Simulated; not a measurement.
# Worked example: C3H8AlCl + CH4S → C3H9AlS + CH3Cl

Species: C3H8AlCl `C[CH](C)[AlH][Cl]`, singlet; CH4S (methanethiol) `CS`, singlet; C3H9AlS `C[CH](C)[AlH][SH]`, singlet; CH3Cl (chloromethane) `CCl`, singlet. The partners trade Cl for SH: Al–Cl and C–SH bonds give way to Al–SH and C–Cl.

Shapes, held fixed at every level: PBE0-D4/def2-TZVP. Flexible molecules stand in one conformer, not always the lowest. Programs: an electronic-structure code. Electronic energies: no zero-point or thermal term.

At CCSD(T)/CBS estimate; 1 Eh = 2625.50 kJ/mol:

```
 species  energy (Eh)
C3H8AlCl  -820.836015
    CH4S  -438.228352
 C3H9AlS  -759.408972
   CH3Cl  -499.632200
```

Q: Work out ΔE of the reaction at this level.

A: 
1. Products less reactants: (-759.408972) + (-499.632200) − [(-820.836015) + (-438.228352)] = 0.023195 Eh = +60.9 kJ/mol.

Other levels give +54.7 (PBE-D4/def2-TZVPP) to +69.6 kJ/mol (HF/def2-TZVPP). No measured value is set beside it here. The CBS estimate extrapolates MP2 from def2-TZVPP and def2-QZVPP and adds CCSD(T) − MP2 in the triple-zeta set, cores frozen.

Cost: 23 of the runs behind this (inputs of 5 to 14 atoms) took 0.2 s to 15 min of wall time each (median 4.9 s), on 2 to 4 threads of Arm Neoverse V1 or Intel Xeon 6975P-C (where recorded). Some hosts were shared with other jobs. The program was a development build.
